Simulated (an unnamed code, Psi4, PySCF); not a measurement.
Molecule: C2H8AlO (charge +1, singlet). SMILES: [OH2]->[Al+]([CH3])[CH3]
Geometry from a B3LYP-D3(BJ)/def2-TZVP (unnamed code) optimisation:
```xyz
12

Al     0.1606    -0.1339     0.1269
C      1.8146    -0.0362    -0.8418
H      2.5923    -0.6130    -0.3378
H      2.1717     0.9939    -0.9271
H      1.7129    -0.4355    -1.8548
C     -0.7973    -0.8120     1.6455
H     -1.6451    -1.4330     1.3432
H     -1.1863    -0.0035     2.2708
H     -0.1462    -1.4264     2.2702
O     -1.0957     0.9135    -0.8657
H     -0.9008     1.3861    -1.6903
H     -2.0241     1.0524    -0.6205
```
Charge +1, spin multiplicity 1.

Wanted: vertical triplet-singlet gap, E(triplet) - E(singlet), in eV. Conventions: non-relativistic; no dispersion term unless named; frozen cores in correlated levels; open shells spin-unrestricted; six Cartesian d functions in 6-31G* and its kin unless marked 5d; each state is the SCF solution reached for its charge and spin; spin-orbit terms left out; 6-311+G** with 5d, 6d on Na to Ar in the unnamed code. Ab initio and DFT rows: single points at B3LYP-D3(BJ) geometries (unnamed code). The spin state of an ion or metal species was assumed, not searched. Levels can end on unlike triplets.

| level | program | vertical triplet-singlet gap, E(triplet) - E(singlet) (eV) |
|---|---|---|
| HF/6-31G* | unnamed code | 6.05 |
| HF/6-311+G** | unnamed code | 5.97 |
| PBE/6-31G* | unnamed code | 5.32 |
| PBE/6-311+G** | unnamed code | 5.34 |
| B3LYP/STO-3G | unnamed code | 7.98 |
| B3LYP/3-21G | unnamed code | 5.80 |
| B3LYP/6-31G* | unnamed code | 5.64 |
| B3LYP/6-311+G** | unnamed code | 5.66 |
| M06-2X/6-31G* (5d) | PySCF | 5.89 |
| wB97X-D/6-31G* | Psi4 | 5.98 |
| MP2/6-31G* | unnamed code | 6.47 |
| MP2/6-311+G** | unnamed code | 6.51 |
| PBE/def2-TZVPD | unnamed code | 5.33 |
| wB97M-V/def2-TZVPD | unnamed code | 6.14 |
| wB97X-V/def2-TZVPD | unnamed code | 6.18 |

No value to compare with is used here. The 12 habitual levels span 5.32 (PBE/6-31G*) to 7.98 eV (B3LYP/STO-3G); wB97X-V/def2-TZVPD gives 6.18.

The levels are drawn from those run, B3LYP/6-31G* more often than the rest, none by its result; left out are runs that failed, that the program found above a lower state of the same kind, or whose <S^2> lies over 0.5 above the pure value.
